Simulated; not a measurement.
The first iterations of a band of B$_{2}$BrH$_{5}$Si (9 atoms, charge 0, multiplicity 1).

Level of theory: UKS B3LYP-D4/def2-SVP.

```
movable images  : 9
climbing image  : yes
spring          : 5.0 eV/Å²
optimiser       : quadratic models (default)
start path      : through a guess of the saddle point
force threshold : 0.05 eV/Å
iteration limit : 38
end points      : relaxed
```

Image 0:

```xyz
9
Properties=species:S:1:pos:R:3
B -0.327 1.142 -1.137
Si 0.653 -0.460 -0.408
B -0.082 -0.561 1.476
Br -1.776 -1.390 1.794
H -1.401 1.012 -1.668
H 0.105 2.259 -0.988
H 2.136 -0.266 -0.375
H 0.335 -1.717 -1.150
H 0.445 -0.066 2.437
```

Image 10:

```xyz
9
Properties=species:S:1:pos:R:3
B -0.358 1.235 -1.352
Si 0.732 0.256 -0.018
B -0.025 -0.898 1.346
Br -1.933 -0.957 1.719
H -1.460 0.843 -1.634
H 0.037 2.268 -1.828
H 2.187 0.060 -0.267
H 0.196 -1.304 -0.020
H 0.712 -1.549 2.035
```

| iteration | highest image above the first end (eV) | largest band force component (eV/Å) |
| --- | --- | --- |
| 1 | 2.630 | 5.129 |
| 2 | 1.436 | 2.054 |
| 3 | 0.937 | 0.746 |
| 4 | 0.683 | 0.795 |
| 5 | 0.573 | 0.438 |
| 6 | 0.535 | 0.404 |

Does the band converge within its limit, and where does its top end?

The forces met the threshold. It ended after 20 iterations with the highest image 0.408 eV above the first end. A vibrational analysis at the climbing image gives one clearly imaginary mode, 417i cm⁻¹: a first-order saddle point.

Time of the run: 15 min on 2 threads of AMD EPYC 7R13 Processor (Zen 3), on a shared host, peak memory 0.4 GiB.
